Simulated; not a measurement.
Cu(en)(CN)2 (C4H8CuN4). Total charge 0; doublet. Geometry PBE-D4/def2-SVP.

```xyz
17

Cu    0.137    0.004    1.345
N     0.349    1.316   -0.343
C     0.348    0.568   -1.608
C    -0.666   -0.575   -1.501
N    -0.410   -1.318   -0.259
H    -0.439    1.974   -0.266
H     1.199    1.872   -0.186
H     0.124    1.199   -2.496
H     1.365    0.150   -1.758
H    -1.693   -0.158   -1.443
H    -0.628   -1.210   -2.414
H     0.378   -1.976   -0.340
H    -1.210   -1.875    0.069
C    -0.090   -1.492    2.555
N    -0.290   -2.488    3.153
C     0.605    1.505    2.476
N     0.920    2.504    3.018
```

LC-ωPBE has ω = 0.4 bohr⁻¹. No other spin state of charge 0 was run.

(1) Estimate the α-spin orbital energies around the gap (eV) with PBE-D4/def2-TZVP, BLYP-D4/def2-TZVP, r2SCAN-D4/def2-TZVP, PBE0-D4/def2-SVP, LC-ωPBE/def2-TZVP.

Answers

(1) 
```
orbital  PBE-D4/def2-TZVP  BLYP-D4/def2-TZVP  r2SCAN-D4/def2-TZVP  PBE0-D4/def2-SVP  LC-ωPBE/def2-TZVP
 HOMO−9             -8.11              -8.02                -8.60            -10.79             -13.65
 HOMO−8             -8.00              -7.91                -8.49            -10.38             -13.42
 HOMO−7             -7.63              -7.56                -8.12            -10.06             -12.98
 HOMO−6             -7.62              -7.51                -8.07             -9.17             -12.33
 HOMO−5             -7.18              -7.09                -7.57             -8.60             -11.86
 HOMO−4             -7.06              -6.90                -7.35             -8.26             -11.39
 HOMO−3             -6.98              -6.81                -7.25             -8.09             -11.22
 HOMO−2             -6.85              -6.69                -7.14             -8.07             -11.15
 HOMO−1             -6.74              -6.61                -7.05             -8.05             -11.11
   HOMO             -5.05              -4.98                -5.51             -6.78              -9.65
   LUMO             -1.47              -1.47                -0.91             -0.32               1.25
 LUMO+1             -1.12              -1.02                -0.91              0.24               1.92
 LUMO+2             -0.54              -0.57                 0.14              0.94               2.42
 LUMO+3             -0.23              -0.24                 0.32              1.16               2.70
 LUMO+4             -0.20              -0.19                 0.45              1.24               2.74
 LUMO+5              0.61               0.66                 1.09              1.83               3.39
 β HOMO             -6.63              -6.51                -6.96             -7.94             -10.99
 β LUMO             -4.23              -4.15                -4.10             -2.83              -0.91
```

Wall-clock times with 17 atoms in the input: PBE0-D4/def2-SVP single point, 7.5 s; PBE-D4/def2-TZVP single point, 11 s; BLYP-D4/def2-TZVP single point, 13 s; LC-wPBE/def2-TZVP single point, 18 s; r2SCAN-D4/def2-TZVP single point, 26 s. They ran on 4 threads of Arm Neoverse V2. Launch command: `dft run in.yaml --threads 4 --pin off --events-out ev --progress --plain --max-ram 6963MiB`. This isn't a like-for-like benchmark. The hosts were shared, so the times are rough. The program was a development build.
